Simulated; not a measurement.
The fermium ion Fm2+, 98 electrons, occupied as [Rn] 5f12. All-electron calculation, scalar-relativistic Kohn-Sham, SOGGA, spin-polarised, spherical densities, point nucleus; open shells are filled with parallel spins first (spin-orbit coupling, left out, can overturn this in heavy ions). Program: a radial shooting solver on a logarithmic mesh with Libxc functionals.

Normalised radial functions P(r) = r R(r), r in bohr:

| r | 6s up | 6s down | 5f up |
|---|---|---|---|
| 0.001051 | 0.0931 | 0.0928 | 0.0000 |
| 0.001632 | 0.1160 | 0.1156 | 0.0000 |
| 0.002513 | 0.1371 | 0.1366 | 0.0000 |
| 0.003903 | 0.1491 | 0.1485 | 0.0000 |
| 0.00606 | 0.1367 | 0.1362 | 0.0000 |
| 0.009409 | 0.0799 | 0.0795 | 0.0002 |
| 0.01461 | -0.0336 | -0.0335 | 0.0009 |
| 0.02268 | -0.1708 | -0.1701 | 0.0040 |
| 0.03522 | -0.2096 | -0.2087 | 0.0167 |
| 0.05469 | -0.0045 | -0.0045 | 0.0606 |
| 0.08492 | 0.2883 | 0.2871 | 0.1799 |
| 0.1319 | 0.0953 | 0.0949 | 0.3954 |
| 0.2047 | -0.4089 | -0.4073 | 0.5413 |
| 0.3179 | 0.0508 | 0.0507 | 0.2370 |
| 0.4936 | 0.5853 | 0.5826 | -0.5276 |
| 0.7664 | -0.4455 | -0.4445 | -1.0190 |
| 1.19 | -1.0786 | -1.0765 | -0.8379 |
| 1.848 | -0.5214 | -0.5250 | -0.4282 |
| 2.869 | -0.0809 | -0.0829 | -0.1450 |
| 4.455 | -0.0030 | -0.0032 | -0.0283 |

6s up: eigenvalue -75.366 eV, 5 radial nodes at r = 0.0131, 0.0550, 0.142, 0.310, 0.661 bohr, <r> = 1.25 bohr, 90 % of the charge inside 1.78 bohr. 6s down: eigenvalue -74.330 eV, 5 radial nodes at r = 0.0131, 0.0550, 0.142, 0.310, 0.661 bohr, <r> = 1.25 bohr, 90 % of the charge inside 1.78 bohr. 5f up: eigenvalue -20.139 eV, 1 radial node at r = 0.370 bohr, <r> = 1.10 bohr, 90 % of the charge inside 1.78 bohr.

Run time: the run behind this took 0.43 s of wall time on one thread (processor not recorded).
